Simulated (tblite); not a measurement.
Species: C₉H₁₀N₂.
Bonds: C1–C2 (triple), C2–C3, C3–C4 (aromatic), C4–C5 (aromatic), C5–N6 (aromatic), N6–N7 (aromatic), N7–C8 (aromatic), C8–C9, C9–C10, C9–C11, C3–C8 (aromatic). Hydrogens: H12 on C1; H13 on C4; H14 on C5; H15 on C9; H16, H17, H18 on C10; H19, H20, H21 on C11.

Computed with GFN2-xTB (tblite), gas phase: L-BFGS steps from a force-field or distance-geometry start until the largest atomic force falls under 0.01 eV/Å.

Step 48: E = -819.4615 eV
```
atom  x, y, z in Å  |  force x, y, z in eV/Å
C1      1.5709    2.3156    1.7056   -0.008  -0.056   0.013
C2      1.4718    1.2901    1.0869   -0.019  -0.037   0.015
C3      1.3704    0.1119    0.3098   -0.002   0.027  -0.073
C4      2.4981   -0.4955   -0.2317   -0.004   0.017  -0.004
C5      2.2944   -1.5891   -1.0681    0.009  -0.019   0.059
N6      1.0961   -2.0719   -1.3309    0.004   0.016   0.014
N7      0.0445   -1.5337   -0.7913   -0.017  -0.019  -0.008
C8      0.1228   -0.4815   -0.0004    0.014  -0.005  -0.036
C9     -1.1761    0.0955    0.4919    0.041  -0.017  -0.001
C10    -1.6067    1.1874   -0.4948    0.016   0.000   0.019
C11    -2.2548   -0.9781    0.6073    0.019   0.014   0.028
H12     1.6521    3.2014    2.2643   -0.006  -0.037  -0.029
H13     3.4906   -0.1237   -0.0217   -0.021   0.030  -0.017
H14     3.1158   -2.0993   -1.5513    0.012   0.014   0.028
H15    -1.0031    0.5549    1.4730   -0.019   0.005  -0.024
H16    -1.6922    0.7732   -1.4977   -0.038  -0.010   0.041
H17    -0.8774    1.9932   -0.5127    0.035   0.045  -0.010
H18    -2.5679    1.5971   -0.1969   -0.020   0.012  -0.019
H19    -3.1866   -0.5292    0.9403   -0.034   0.003  -0.008
H20    -2.4088   -1.4615   -0.3523    0.004   0.035  -0.016
H21    -1.9630   -1.7396    1.3247    0.035  -0.018   0.030
```

Step 49: E = -819.4626 eV
```
atom  x, y, z in Å  |  force x, y, z in eV/Å
C1      1.5678    2.3147    1.7073   -0.002  -0.050   0.020
C2      1.4696    1.2916    1.0848   -0.026  -0.053  -0.008
C3      1.3695    0.1148    0.3049   -0.015   0.014  -0.060
C4      2.4983   -0.4923   -0.2342   -0.003   0.010   0.002
C5      2.2953   -1.5898   -1.0662    0.022   0.005   0.031
N6      1.0981   -2.0754   -1.3298    0.023   0.018   0.049
N7      0.0458   -1.5395   -0.7891   -0.014   0.006  -0.021
C8      0.1231   -0.4835   -0.0036    0.007   0.002  -0.021
C9     -1.1756    0.0942    0.4892    0.033  -0.032   0.010
C10    -1.6061    1.1882   -0.4957    0.031  -0.015   0.054
C11    -2.2563   -0.9782    0.6076    0.027   0.013   0.014
H12     1.6513    3.1968    2.2715   -0.009  -0.033  -0.031
H13     3.4905   -0.1177   -0.0236   -0.042   0.013  -0.028
H14     3.1182   -2.0968   -1.5492    0.018  -0.002   0.023
H15    -0.9998    0.5533    1.4701   -0.025   0.005  -0.025
H16    -1.7060    0.7738   -1.4961   -0.033  -0.019   0.016
H17    -0.8680    1.9858   -0.5206    0.023   0.052  -0.015
H18    -2.5604    1.6057   -0.1876   -0.026   0.026  -0.020
H19    -3.1882   -0.5249    0.9357   -0.022  -0.010  -0.011
H20    -2.4084   -1.4661   -0.3509    0.005   0.046   0.007
H21    -1.9676   -1.7374    1.3298    0.029   0.003   0.013
```

Step 50: E = -819.4638 eV
```
atom  x, y, z in Å  |  force x, y, z in eV/Å
C1      1.5646    2.3119    1.7091    0.005  -0.038   0.025
C2      1.4670    1.2916    1.0823   -0.032  -0.054  -0.028
C3      1.3681    0.1176    0.2983   -0.016  -0.003  -0.036
C4      2.4983   -0.4892   -0.2368   -0.013  -0.002   0.003
C5      2.2961   -1.5916   -1.0628    0.043   0.034   0.002
N6      1.1003   -2.0796   -1.3273    0.037   0.001   0.066
N7      0.0464   -1.5450   -0.7881    0.000   0.031  -0.030
C8      0.1232   -0.4848   -0.0081   -0.012   0.002  -0.009
C9     -1.1740    0.0934    0.4863    0.009  -0.033   0.018
C10    -1.6061    1.1896   -0.4957    0.026  -0.053   0.055
C11    -2.2561   -0.9777    0.6081    0.021   0.020   0.013
H12     1.6510    3.1910    2.2770   -0.013  -0.026  -0.025
H13     3.4890   -0.1114   -0.0254   -0.039   0.003  -0.034
H14     3.1219   -2.0957   -1.5441    0.012  -0.020   0.019
H15    -0.9954    0.5529    1.4662   -0.025   0.004  -0.013
H16    -1.7178    0.7759   -1.4949   -0.017  -0.023   0.005
H17    -0.8636    1.9820   -0.5250    0.028   0.070  -0.023
H18    -2.5560    1.6105   -0.1811   -0.040   0.044  -0.006
H19    -3.1881   -0.5213    0.9339   -0.002  -0.023  -0.008
H20    -2.4091   -1.4665   -0.3500    0.007   0.041   0.013
H21    -1.9685   -1.7366    1.3323    0.020   0.026  -0.006
```

Step 51: E = -819.4651 eV
```
atom  x, y, z in Å  |  force x, y, z in eV/Å
C1      1.5612    2.3073    1.7116    0.012  -0.028   0.023
C2      1.4642    1.2909    1.0785   -0.040  -0.035  -0.035
C3      1.3658    0.1207    0.2901   -0.027  -0.020   0.001
C4      2.4973   -0.4858   -0.2399   -0.002  -0.003   0.004
C5      2.2977   -1.5930   -1.0593    0.039   0.036  -0.029
N6      1.1030   -2.0839   -1.3238    0.050  -0.018   0.064
N7      0.0469   -1.5497   -0.7881    0.018   0.038  -0.039
C8      0.1227   -0.4859   -0.0135   -0.023   0.007   0.004
C9     -1.1725    0.0921    0.4835   -0.020  -0.011   0.021
C10    -1.6059    1.1906   -0.4952    0.014  -0.026   0.047
C11    -2.2557   -0.9771    0.6093    0.012   0.011  -0.003
H12     1.6506    3.1839    2.2823   -0.016  -0.017  -0.015
H13     3.4860   -0.1044   -0.0277   -0.022  -0.001  -0.037
H14     3.1263   -2.0955   -1.5368    0.010  -0.038   0.011
H15    -0.9912    0.5528    1.4617   -0.018   0.003   0.011
H16    -1.7292    0.7778   -1.4932   -0.002  -0.022  -0.003
H17    -0.8582    1.9796   -0.5293   -0.004   0.043  -0.027
H18    -2.5524    1.6169   -0.1752   -0.013   0.038   0.000
H19    -3.1877   -0.5182    0.9329    0.013  -0.033  -0.002
H20    -2.4098   -1.4666   -0.3487    0.009   0.035   0.025
H21    -1.9681   -1.7354    1.3349    0.009   0.042  -0.020
```

**Question.** Estimate the geometry and energy of step 52. (The exact step hangs on the optimiser's Hessian estimate; all steps are aligned on step 51, rigid shifts and turns removed.)

**Answer.** E = -819.4661 eV, largest force 0.065 eV/Å
```
atom  x, y, z in Å  |  force x, y, z in eV/Å
C1      1.5589    2.3017    1.7135    0.017  -0.018   0.016
C2      1.4617    1.2893    1.0743   -0.043  -0.005  -0.025
C3      1.3631    0.1224    0.2829   -0.014  -0.028   0.028
C4      2.4958   -0.4840   -0.2424    0.000  -0.003  -0.002
C5      2.2993   -1.5953   -1.0558    0.039   0.030  -0.033
N6      1.1053   -2.0879   -1.3196    0.041  -0.035   0.036
N7      0.0469   -1.5513   -0.7909    0.028   0.026  -0.035
C8      0.1214   -0.4854   -0.0193   -0.030   0.000   0.003
C9     -1.1713    0.0924    0.4813   -0.034   0.018   0.017
C10    -1.6072    1.1924   -0.4941   -0.003  -0.018   0.017
C11    -2.2534   -0.9761    0.6106   -0.003   0.014  -0.006
H12     1.6514    3.1774    2.2843   -0.017  -0.008  -0.001
H13     3.4820   -0.0995   -0.0290    0.015   0.006  -0.033
H14     3.1307   -2.0994   -1.5264    0.003  -0.048   0.002
H15    -0.9863    0.5544    1.4575   -0.016  -0.001   0.035
H16    -1.7316    0.7820   -1.4931    0.012  -0.025  -0.010
H17    -0.8622    1.9840   -0.5266   -0.001   0.035  -0.029
H18    -2.5552    1.6161   -0.1758   -0.017   0.039   0.021
H19    -3.1843   -0.5183    0.9382    0.010  -0.030   0.011
H20    -2.4121   -1.4615   -0.3480    0.008   0.014   0.008
H21    -1.9619   -1.7363    1.3325    0.005   0.039  -0.018
```

The energy changes by -0.0010 eV. The first-order estimate −F·Δx gives -0.0015 eV and the mean of the old and new forces, exact on a quadratic surface, -0.0010 eV. The step makes an angle of 73° with the force vector and moves no atom by more than 0.012 Å.

The cost below is that of the whole relaxation. Time: 0.68 s wall. Hardware: Intel Xeon Platinum 8488C, one thread (shared host).
